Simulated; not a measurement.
The numbers below are computed, except where a source is named.
Q: Fr VI, configuration [Hg] 6p2. Level of theory: Dirac Kohn-Sham, BLYP, spin-unpolarised, spherical densities, finite nucleus; open shells fill j = l - 1/2 first; Fermi nuclear charge, rms radius 5.6951 fm (a radial shooting solver on a logarithmic mesh with Libxc functionals).

Spin-orbit splittings of the eigenvalues, e(l+1/2) - e(l-1/2), with zeta = 2 splitting/(2l+1) and mean radii in bohr:

| shell | occ. | splitting (eV) | zeta (eV) | <r> j=l-1/2 | <r> j=l+1/2 |
|---|---|---|---|---|---|
| 2p | 6 | 2910 | 1940 | 0.05011 | 0.05966 |
| 3p | 6 | 660.2 | 440.1 | 0.1506 | 0.1679 |
| 3d | 10 | 137.6 | 55.04 | 0.1453 | 0.1505 |
| 4p | 6 | 167.1 | 111.4 | 0.3495 | 0.3850 |
| 4d | 10 | 31.09 | 12.44 | 0.3850 | 0.3959 |
| 4f | 14 | 7.626 | 2.179 | 0.3943 | 0.4000 |
| 5p | 6 | 35.98 | 23.99 | 0.7880 | 0.8699 |
| 5d | 10 | 5.061 | 2.024 | 1.007 | 1.038 |
| 6p | 2 | ? | ? | 1.841 | 2.018 |

Estimate the 6p splitting.

A: 6.362 eV (zeta = 4.241 eV).

Run time: the calculation behind this needed 0.18 s on one thread (processor not recorded).
